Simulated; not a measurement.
The numbers below are computed, except where a source is named.
All-electron atom: Am in [Rn] 5f7 7s2 (the NIST ground configuration).

Code: a radial shooting solver on a logarithmic mesh with Libxc functionals. Model: Dirac Kohn-Sham, LB94 model potential, spin-unpolarised, spherical densities, finite nucleus; open shells fill j = l - 1/2 first; Fermi nuclear charge, rms radius 5.9048 fm.

Energy parts (hartree):
part                   energy
kinetic            38064.9004
electron-nucleus  -79417.2805
Hartree            11365.5547
(The LB94 potential has no energy functional, so no total or exchange-correlation energy is given.)

Orbitals (lengths in bohr, moments of r in powers of bohr; <r^-3> diverges for s and p1/2; r(max) is where P^2 peaks; r(90%) holds 90 % of the orbital's charge):
orbital  occ.  eigenvalue (hartree)  r(90%)       <r^4>  <r^-3>    r(max)  small-component weight
1s1/2       2             -4610.376  0.0242   1.643e-07       -  0.007657                1.37e-01
2s1/2       2             -872.5601  0.0852  0.00002189       -   0.04617                3.26e-02
2p1/2       2             -844.0577  0.0735  0.00001233       -   0.03258                3.29e-02
2p3/2       4             -677.7155  0.0876  0.00002465   39950   0.04194                2.74e-02
3s1/2       2             -222.8592   0.207   0.0007767       -    0.1306                1.12e-02
3p1/2       2             -209.4719   0.199   0.0006521       -    0.1205                1.12e-02
3p3/2       4             -170.8594   0.225    0.001078   10040    0.1389                9.63e-03
3d3/2       4             -149.2741   0.201   0.0006763    1796    0.1066                9.53e-03
3d5/2       6             -141.5744   0.208   0.0007796    1354    0.1115                9.13e-03
4s1/2       2             -57.93413   0.435     0.01561       -    0.2903                4.11e-03
4p1/2       2             -51.78169   0.437     0.01570       -    0.2857                4.03e-03
4p3/2       4             -41.61215   0.488     0.02462    2675    0.3214                3.40e-03
4d3/2       4             -31.69687   0.494     0.02530   453.9    0.3087                3.20e-03
4d5/2       6             -29.84231   0.509     0.02858   332.3    0.3189                3.05e-03
4f5/2       6             -16.80738   0.510     0.02860   84.27    0.2687                2.72e-03
4f7/2       8             -16.30754   0.517     0.03032   78.50    0.2732                2.66e-03
5s1/2       2             -13.10644   0.883      0.2678       -    0.5958                1.39e-03
5p1/2       2             -10.64300   0.921      0.3158       -    0.6104                1.30e-03
5p3/2       4              -8.09734    1.04      0.5067   661.2    0.6846                1.06e-03
5d3/2       4              -4.46531    1.18      0.8306   94.04    0.7342                8.54e-04
5d5/2       6              -4.08918    1.22      0.9561   67.41    0.7581                8.02e-04
5f5/2       6              -0.28347    2.14       11.58   7.831    0.9460                3.73e-04
5f7/2       1              -0.23980    2.25       14.69   6.988    0.9655                3.51e-04
6s1/2       2              -2.03476    1.97       6.628       -     1.261                3.36e-04
6p1/2       2              -1.31531    2.24       10.95       -     1.374                2.67e-04
6p3/2       4              -0.91337    2.63       20.99   97.60     1.590                1.91e-04
7s1/2       2              -0.26163    5.61       421.6       -     3.232                4.28e-05

The highest occupied level is 5f7/2 at -6.525 eV. The electron density at the nucleus is 7.893e+06 e/bohr^3. For comparison, the ionisation energy in NIST's Atomic Spectra Database is 5.974 eV (measured). In exact Kohn-Sham theory the highest level is minus the ionisation energy, but local and semilocal functionals leave it too shallow, through self-interaction and a potential that decays too fast; potentials with the right tail come closer. The density falls to 0.001 e/bohr^3 at r = 5.03 bohr.

Beside tabulated values, note that spin-unpolarised runs miss the spin-polarisation part of the exchange energy of open shells.

Run time: the calculation behind this took 2.4 s (wall time) on one thread (processor not recorded).
